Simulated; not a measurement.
Reactions of CHF₃O, SMILES `OC(F)(F)F`.

Calculated with an electronic-structure code (gas phase, PBE0-D4/def2-TZVP geometries, no zero-point term in ΔE). CCSD(T)/CBS is the MP2 limit (def2-TZVPP, def2-QZVPP) plus CCSD(T) − MP2 in def2-TZVPP, frozen cores. This one scheme is used for every species. DFT in def2-TZVPP. For Ge outer-core shells are correlated without core-valence functions, which leaves a few kJ/mol of doubt a bond. Scalar relativity is left out up to krypton. Each species was taken in one conformer, which may not be the lowest.

| reaction | MP2/CBS(def2) (kcal/mol) | ωB97M-V (kcal/mol) | r2SCAN-D4 (kcal/mol) |
| --- | --- | --- | --- |
| `OC(F)(F)F` + `[OH][GeH2][F]` → `[F][GeH2][O]C(F)(F)F` + H₂O | -0.4 | 0.1 | 0.6 |
| `OC(F)(F)F` + CH₃NH₂ → `CNC(O)(F)F` + H–F | -7.8 | -4.1 | -3.2 |
| `OC(F)(F)F` + `C=CCS` → `C=CCSC(F)(F)F` + H₂O | 2.9 | 5.7 | 5.7 |
| `OC(F)(F)F` + H₂ → `OC(F)F` + H–F | -14.9 | -10.5 | -8.8 |

(1) Give the CCSD(T)/CBS values in the same order. (Estimate.)

Largest T1 diagnostic: 0.012, for `[F][GeH2][O]C(F)(F)F`.

## Answers

(1) The calculation gave: -0.5, -6.4, 4.2, -14.0 kcal/mol.

Wall times of runs on species here: PBE0-D4/def2-TZVP vibrational analysis (9 runs), 0.15 s to 2.6 min each. They ran on 2 to 4 threads of AMD EPYC 7R13 (where recorded). Some shared hosts; development build.
